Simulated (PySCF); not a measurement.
## Distorted geometries of Ac(OH)3

Ac(OH)3 (singlet). PySCF 2.14.0, RKS PBE0, Ac Stuttgart RSC 1997 with ECP60, O def2-SVP, H def2-SVP; non-relativistic Hamiltonian with scalar-relativistic core potentials where named; density fitting; no spin-orbit coupling. Relaxed geometry:

```xyz
7

Ac    0.0000    0.0000   -0.5513
O     2.1397    0.0000    0.0596
H     3.0076    0.0000    0.4653
O    -1.0698    1.8530    0.0596
H    -1.5038    2.6047    0.4653
O    -1.0698   -1.8530    0.0596
H    -1.5038   -2.6047    0.4653
```

**Question.** Order these distorted geometries by energy above the relaxed one, lowest first.
A.
```xyz
7

Ac    0.0159    0.0055   -0.5369
O     2.1309   -0.0619    0.0667
H     2.9910   -0.0301    0.4641
O    -1.0939    1.8204    0.0875
H    -1.4960    2.6247    0.4682
O    -1.0743   -1.8128    0.0346
H    -1.4737   -2.5458    0.4392
```
B.
```xyz
7

Ac   -0.0115   -0.0228   -0.5572
O     2.1736   -0.0244    0.0298
H     3.0230   -0.0520    0.4877
O    -1.1065    1.8665    0.1225
H    -1.4951    2.6253    0.4364
O    -1.0879   -1.8223    0.0421
H    -1.4956   -2.5702    0.4620
```
C.
```xyz
7

Ac    0.0864   -0.0576   -0.5264
O     2.0990    0.0566    0.0666
H     3.1553    0.0428    0.4678
O    -1.1698    1.8360    0.0079
H    -1.4775    2.5557    0.4617
O    -1.1509   -1.8126    0.0825
H    -1.5424   -2.6209    0.4632
```

**Answer.** A (0.06 eV), B (0.14 eV), C (0.91 eV).

**Question.** Which forces (eV/Å) act in the one that lies 0.06 eV up?

**Answer.** 
```
Ac  -0.21  0.26 -0.42
O   -0.04  0.04 -0.07
H    0.55 -0.02  0.25
O   -0.41  1.01  0.41
H    0.36 -0.81 -0.34
O    0.59  1.01 -0.62
H   -0.84 -1.50  0.80
```
Forces carry noise of the integration grid, about 0.01 to 0.03 eV/Å.

Cost: 3 timed runs behind this (inputs of 7 atoms) needed 5.9 to 66 s of wall time each, on 4 threads of Arm Neoverse V1. The hosts were shared with other jobs.
